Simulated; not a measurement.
Molecule: ZnBr (charge +1, singlet). SMILES: [Zn+][Br]
Geometry from a B3LYP-D3(BJ)/def2-TZVP optimisation:
```
Zn
Br 1 2.2139
```
Charge +1, spin multiplicity 1.

Wanted: vertical electron affinity to the doublet, in eV. Set-up: frozen cores in correlated levels (noble-gas shells and the d and f shells of earlier blocks); no spin-orbit coupling; each state is the SCF solution reached for its charge and spin; 6-31G* and kin with 6d, 5d where marked; non-relativistic; open shells spin-unrestricted. Ab initio and DFT rows: single points at B3LYP-D3(BJ) geometries. The spin state of an ion or metal species was assumed, not searched.

```json
[
 {"species": "charge 0, doublet", "coefficient": "-1", "E at MP2/6-31G*, Eh": "-4349.99415", "E at wB97X-V/def2-TZVPD, Eh": "-4353.16344"},
 {"species": "charge 1, singlet", "coefficient": "+1", "E at MP2/6-31G*, Eh": "-4349.69499", "E at wB97X-V/def2-TZVPD, Eh": "-4352.84860"}
]
```

 1 Eh = 27.2114 eV.

Work the quantity out at each level.


- MP2/6-31G*: the sum of coefficient times E is 0.29916 Eh, or 8.141 eV. Result: 8.14 eV.
- wB97X-V/def2-TZVPD: the sum of coefficient times E is 0.31484 Eh, or 8.567 eV. Result: 8.57 eV.
